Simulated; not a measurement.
`CSB[SiH2]O` + `C=[CH][ZnH]` → `O[SiH2][BH][ZnH]` + `C=CSC`  (formal exchange of groups at a B–S bond)

Isolated molecules relaxed with PBE0-D4/def2-TZVP; ΔE leaves out vibrations. CCSD(T)/CBS is the MP2 limit (def2-TZVPP, def2-QZVPP) plus CCSD(T) − MP2 in def2-TZVPP, frozen cores. Functionals use def2-TZVPP. B3LYP here is the variant with VWN-RPA as its local correlation; programs differ in this. Scalar relativity is left out up to krypton. One conformer a species, not always the lowest.

| level | ΔE (kcal/mol) | difference from CCSD(T)/CBS |
| --- | --- | --- |
| PBE-D4 | 33.0 | -0.8 |
| PBE0-D4 | 32.8 | -1.0 |
| B3LYP-D4 | 32.9 | -0.9 |
| ωB97M-V | 33.3 | -0.5 |
| B2PLYP | 34.2 | 0.4 |
| r2SCAN | 33.9 | 0.1 |
| PBE0 | 32.7 | -1.1 |
| HF/def2-TZVPP | 31.0 | -2.8 |
| MP2/def2-TZVPP | 36.1 | 2.3 |
| SCS-MP2/def2-TZVPP | 34.8 | 1.0 |
| CCSD/def2-TZVPP | 33.6 | -0.2 |
| CCSD(T)/def2-TZVPP | 34.5 | 0.7 |
| HF/def2-QZVPP | 30.9 | -2.9 |
| SCS-MP2/def2-QZVPP | 34.3 | 0.5 |
| HF/CBS(def2) | 30.9 | -2.9 |
| CCSD/CBS(def2) | 32.8 | -1.0 |
| CCSD(T)/CBS | 33.8 | 0 |

Largest T1 diagnostic among the species: 0.015.

In def2-TZVPP, CCSD(T) changes the Hartree–Fock value by +3.5 kcal/mol (the triples alone add +0.9 kcal/mol) and MP2 by +5.2 kcal/mol.

CCSD(T)/CBS has its own doubt, a few kJ/mol, so smaller differences from it don't rank the levels.

Wall-clock times of runs on species here (7 to 12 atoms): PBE-D4/def2-TZVPP single point (4 runs), 2 to 3.3 s each; B97M-V/def2-TZVPP single point (3 runs), 8 to 10 s each; MP2/def2-QZVPP single point (2 runs), 25 to 26 s each; PBE0-D4/def2-TZVP vibrational analysis (3 runs), 89 s to 3 min each. They ran on 2 to 4 threads of Arm Neoverse V1 or Arm Neoverse V2 (where recorded). Some hosts were shared with other jobs. The program was a development build.
